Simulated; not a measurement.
Results of a calculation; reference values are marked as such.
The lawrencium ion Lr4+, 99 electrons, occupied as [Xe] 4f14 5d10 5f13 6p6 7s2 (not the ground configuration). Code: a radial shooting solver on a logarithmic mesh with Libxc functionals. Model: Dirac Kohn-Sham, HCTH/407, spin-unpolarised, spherical densities, finite nucleus; open shells fill j = l - 1/2 first; Fermi nuclear charge, rms radius 5.95 fm (estimated from 0.836 A^(1/3) + 0.57 fm).

Unscreened Slater integrals over Kohn-Sham orbitals (eV). Large and small components are both included. Empty in this configuration: 6s1/2.

integral,value
"F0(7s1/2,7s1/2)",9.8120
"F0(7s1/2,5f7/2)",12.321
"G3(7s1/2,5f7/2)",0.76019
"F0(7s1/2,5f5/2)",12.352
"G3(7s1/2,5f5/2)",0.73504
"F0(7s1/2,6p3/2)",11.589
"G1(7s1/2,6p3/2)",1.6985
"F0(7s1/2,6s1/2)",12.028
"G0(7s1/2,6s1/2)",0.61812
"F0(5f7/2,5f7/2)",26.461
"F2(5f7/2,5f7/2)",13.351
"F4(5f7/2,5f7/2)",8.8073
"F6(5f7/2,5f7/2)",6.5026
"F0(5f7/2,5f5/2)",26.772
"F2(5f7/2,5f5/2)",13.504
"F4(5f7/2,5f5/2)",8.9105
"G2(5f7/2,5f5/2)",13.477
"G4(5f7/2,5f5/2)",8.8955
"G6(5f7/2,5f5/2)",6.5695
"F0(5f7/2,6p3/2)",19.544
"F2(5f7/2,6p3/2)",8.1497
"G2(5f7/2,6p3/2)",4.4422
"G4(5f7/2,6p3/2)",3.4423
"F0(5f7/2,6s1/2)",23.236
"G3(5f7/2,6s1/2)",6.8398
"F0(5f5/2,5f5/2)",27.095
"F2(5f5/2,5f5/2)",13.674
"F4(5f5/2,5f5/2)",9.0278
"F0(5f5/2,6p3/2)",19.649
"F2(5f5/2,6p3/2)",8.0426
"G2(5f5/2,6p3/2)",4.2113
"G4(5f5/2,6p3/2)",3.2912
"F0(5f5/2,6s1/2)",23.420
"G3(5f5/2,6s1/2)",6.6573
"F0(6p3/2,6p3/2)",16.874
"F2(6p3/2,6p3/2)",9.3035
"F0(6p3/2,6s1/2)",18.621
"G1(6p3/2,6s1/2)",10.618
"F0(6s1/2,6s1/2)",21.459

The run behind this needed 0.28 s of wall time on one thread (processor not recorded).
